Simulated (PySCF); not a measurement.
Isomers of C4H13PSi2, from PySCF 2.14.0, PBE0-D3(BJ)/def2-SVP geometry optimisation, gas phase. One conformer each, no zero-point energy, no frequencies.

**Question.** Which isomer lies lowest at this level?
A. `[CH3:1][Si@@H:2]1[CH2:3][CH2:4][CH2:5][Si@H:6]1[PH2:7]` with C5–Si6–P7–H -177° and -83°, C1–Si2–C3–C4 -91°, Si2–C3–C4–C5 -53°, C3–C4–C5–Si6 53°, C4–C5–Si6–P7 -145°: A = 1956, B = 969.8, C = 757.6 MHz, dipole 1.47 D
B. `[SiH3:1][PH:2][SiH2:3][CH:4]1[CH2:5][CH2:6][CH2:7]1` with Si1–P2–Si3–C4 -75°, P2–Si3–C4–C5 72°, Si3–C4–C5–C6 140°, C4–C5–C6–C7 -18°, C5–C6–C7–C4 18°, Si3–C4–C7–C6 -141°: A = 2376, B = 799.6, C = 652.0 MHz, dipole 1.25 D
C. `[PH2:1][SiH2:2][SiH2:3][CH:4]1[CH2:5][CH2:6][CH2:7]1` with H–P1–Si2–Si3 -46° and 48°, P1–Si2–Si3–C4 177°, Si2–Si3–C4–C5 -168°, Si3–C4–C5–C6 99°, C4–C5–C6–C7 17°, C5–C6–C7–C4 -17°, Si3–C4–C7–C6 -100°: A = 4095, B = 530.2, C = 511.6 MHz, dipole 1.85 D

**Answer.** A. That is `C[Si@@H]1CCC[Si@H]1P`, 29.3 kcal/mol below the next.

```csv
SMILES,mapped SMILES,E (Eh),relative (kcal/mol),relative (kJ/mol),dipole (D)
C[Si@@H]1CCC[Si@H]1P,[CH3:1][Si@@H:2]1[CH2:3][CH2:4][CH2:5][Si@H:6]1[PH2:7],-1079.66598,0.0,0.0,1.47
[SiH3]P[SiH2]C1CCC1,[SiH3:1][PH:2][SiH2:3][CH:4]1[CH2:5][CH2:6][CH2:7]1,-1079.61923,29.3,122.7,1.25
P[SiH2][SiH2]C1CCC1,[PH2:1][SiH2:2][SiH2:3][CH:4]1[CH2:5][CH2:6][CH2:7]1,-1079.61064,34.7,145.3,1.85
```

As drawn, the highest has a four-membered ring, which the lowest lacks.

Timing: 3 timed runs behind this (PBE0-D3(BJ)/def2-SVP geometry optimisation; inputs of 20 atoms) needed 2.1 to 9.7 min of wall time each, on one thread of Intel Xeon Platinum 8259CL or Intel Xeon at 2.5 GHz (where recorded). Some hosts were shared with other jobs, which can slow a run.
